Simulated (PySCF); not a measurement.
Input and output of a geometry optimisation on `C=CC(=C)C1CCC1`.

The calculation used PySCF, PBE0-D3(BJ)/def2-SVP geometry optimisation, gas phase.

Input of the driver that calls PySCF (job settings, then Cartesian coordinates in Å, the GFN2-xTB start):

```
{"job": {"xc": "PBE0", "basis": "def2-SVP", "d3": "d3bj", "grid": 1, "kind": "geom"}, "charge": 0, "multiplicity": 1}
C      2.5608     0.7361    -0.2939
C      1.9335    -0.1956    -1.0012
C      0.6460    -0.8045    -0.6840
C      0.2593    -1.8956    -1.3445
C     -0.1759    -0.1787     0.4050
C     -0.5904     1.2980     0.2158
C     -1.9969     0.9438     0.7151
C     -1.6669    -0.5436     0.5327
H      3.5238     1.1120    -0.5956
H      2.1545     1.1526     0.6104
H      2.4093    -0.5877    -1.8918
H     -0.6574    -2.4135    -1.1251
H      0.8698    -2.3252    -2.1214
H      0.3405    -0.3179     1.3588
H     -0.0471     2.0394     0.7977
H     -0.5768     1.5916    -0.8321
H     -2.1488     1.2161     1.7580
H     -2.8279     1.3257     0.1257
H     -1.9340    -1.2088     1.3514
H     -2.0807    -0.9337    -0.3937
```

Output:

```
step   0  E = -311.41715688  max force = 0.011269
step   1  E = -311.41989478  max force = 0.001889
step   2  E = -311.42001402  max force = 0.000816
step   3  E = -311.42006607  max force = 0.003683
step   4  E = -311.42020074  max force = 0.002878
step   5  E = -311.42027796  max force = 0.001777
step   6  E = -311.42037847  max force = 0.000898
step   7  E = -311.42042492  max force = 0.000446
step   8  E = -311.42045172  max force = 0.000685
step   9  E = -311.42046705  max force = 0.000290
step  10  E = -311.42047473  max force = 0.000207
optimisation converged
```

Energies are in Eh and forces in Eh/bohr. The run used 172 basis functions and 69 SCF iterations in all.

Time: 2.2 min wall. Hardware: x86-64 server, one thread, no GPU, on a shared host.

Problem. How much energy does the optimisation gain, and how much of it in the first step?

Solution. 2.1 kcal/mol (90 meV) from step 0 to step 10; the first step changes the energy by -1.7 kcal/mol. The largest force component goes from 0.0113 to 0.00021 Eh/bohr.

Final geometry (Å):

```xyz
20
angstrom
C      2.597    0.803   -0.202
C      2.011   -0.182   -0.896
C      0.659   -0.710   -0.685
C      0.232   -1.744   -1.430
C     -0.195   -0.065    0.366
C     -0.725    1.376    0.137
C     -2.012    0.967    0.872
C     -1.654   -0.505    0.596
H      3.616    1.122   -0.431
H      2.089    1.323    0.614
H      2.577   -0.663   -1.702
H     -0.760   -2.183   -1.301
H      0.877   -2.190   -2.192
H      0.347   -0.092    1.327
H     -0.139    2.217    0.536
H     -0.905    1.554   -0.935
H     -1.957    1.204    1.946
H     -2.970    1.343    0.483
H     -1.847   -1.252    1.380
H     -2.119   -0.851   -0.339
```

Point group C1. Whether it is a minimum is left open (no frequencies). After the best overlay, start and end differ by 0.20 Å (root mean square over atoms).

Bond lengths before and after (atoms numbered from 1 in input order):

```csv
bond,start (Å),end (Å),change (Å)
C1=C2,1.327,1.340,+0.013
C2–C3,1.459,1.467,+0.008
C3=C4,1.333,1.345,+0.012
C3–C5,1.501,1.500,-0.001
C5–C6,1.545,1.552,+0.007
C5–C8,1.540,1.540,0.000
C6–C7,1.534,1.538,+0.004
C7–C8,1.534,1.540,+0.006
C1–H9,1.077,1.093,+0.016
C1–H10,1.075,1.093,+0.018
C2–H11,1.083,1.096,+0.013
C4–H12,1.075,1.092,+0.017
C4–H13,1.077,1.093,+0.016
C5–H14,1.094,1.104,+0.010
C6–H15,1.088,1.100,+0.012
C6–H16,1.088,1.101,+0.013
C7–H17,1.088,1.101,+0.013
C7–H18,1.088,1.100,+0.012
C8–H19,1.088,1.100,+0.012
C8–H20,1.087,1.101,+0.014
```
